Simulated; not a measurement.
Values are calculated unless marked as measured or tabulated.
All-electron atom: the francium ion Fr54+ in [Ar] 3d10 4s2 4p3. Level of theory: non-relativistic Kohn-Sham, PBE, spin-polarised, spherical densities, point nucleus; open shells are filled with parallel spins first (spin-orbit coupling, left out, can overturn this in heavy ions); relativity is left out, which matters for an element this heavy (a radial shooting solver on a logarithmic mesh with Libxc functionals).

Normalised radial functions P(r) = r R(r), r in bohr:

r           3p up   3d up    4p up
0.001054   0.0072  0.0000   0.0043
0.001188   0.0092  0.0001   0.0055
0.001329   0.0114  0.0001   0.0068
0.001499   0.0144  0.0001   0.0086
0.00169    0.0181  0.0002   0.0109
0.001905   0.0228  0.0002   0.0137
0.002148   0.0287  0.0003   0.0172
0.002422   0.0360  0.0005   0.0216
0.002731   0.0452  0.0007   0.0271
0.003079   0.0566  0.0010   0.0339
0.003472   0.0707  0.0014   0.0424
0.003914   0.0881  0.0020   0.0529
0.004413   0.1096  0.0028   0.0657
0.004976   0.1359  0.0039   0.0815
0.005566   0.1656  0.0054   0.0993
0.006275   0.2040  0.0076   0.1223
0.007075   0.2503  0.0107   0.1500
0.007978   0.3057  0.0149   0.1832
0.008995   0.3714  0.0208   0.2224
0.01014    0.4485  0.0288   0.2684
0.01143    0.5379  0.0398   0.3217
0.01289    0.6401  0.0548   0.3824
0.01454    0.7550  0.0750   0.4505
0.01639    0.8814  0.1021   0.5250
0.01848    1.0169  0.1380   0.6044
0.02083    1.1573  0.1853   0.6857
0.02349    1.2961  0.2468   0.7649
0.02628    1.4163  0.3198   0.8316
0.02963    1.5241  0.4183   0.8882
0.0334     1.5961  0.5410   0.9205
0.03766    1.6157  0.6911   0.9178
0.04246    1.5651  0.8707   0.8689
0.04788    1.4272  1.0804   0.7634
0.05398    1.1884  1.3178   0.5939
0.06086    0.8415  1.5771   0.3580
0.06862    0.3900  1.8480   0.0620
0.07737   -0.1494  2.1154  -0.2771
0.08724   -0.7443  2.3593  -0.6295
0.09836   -1.3478  2.5566  -0.9532
0.1109    -1.9024  2.6834  -1.1966
0.124     -2.3221  2.7189  -1.3040
0.1399    -2.6161  2.6546  -1.2473
0.1577    -2.7150  2.4810  -0.9880
0.1778    -2.6115  2.2087  -0.5327
0.2005    -2.3306  1.8625   0.0720
0.226     -1.9259  1.4784   0.7407
0.2548    -1.4673  1.0969   1.3633
0.2873    -1.0245  0.7547   1.8292
0.324     -0.6503  0.4770   2.0563
0.3653    -0.3712  0.2737   2.0169
0.4118    -0.1883  0.1409   1.7492
0.4643    -0.0837  0.0641   1.3448
0.5194    -0.0344  0.0271   0.9413
0.5856    -0.0113  0.0093   0.5661
0.6603    -0.0031  0.0027   0.2954
0.7444    -0.0007  0.0006   0.1318
0.8394    -0.0001  0.0001   0.0495
0.9464    0.0000  0.0000   0.0153
1.067     0.0000  0.0000   0.0038

3p up: eigenvalue -6314.2 eV, 1 radial node at r = 0.0750 bohr, <r> = 0.169 bohr, 90 % of the charge inside 0.251 bohr. 3d up: eigenvalue -5875.1 eV, 0 radial nodes, <r> = 0.147 bohr, 90 % of the charge inside 0.225 bohr. 4p up: eigenvalue -3176.9 eV, 2 radial nodes at r = 0.0702, 0.198 bohr, <r> = 0.339 bohr, 90 % of the charge inside 0.481 bohr.

The run behind this needed 0.13 s on one thread (processor not recorded).
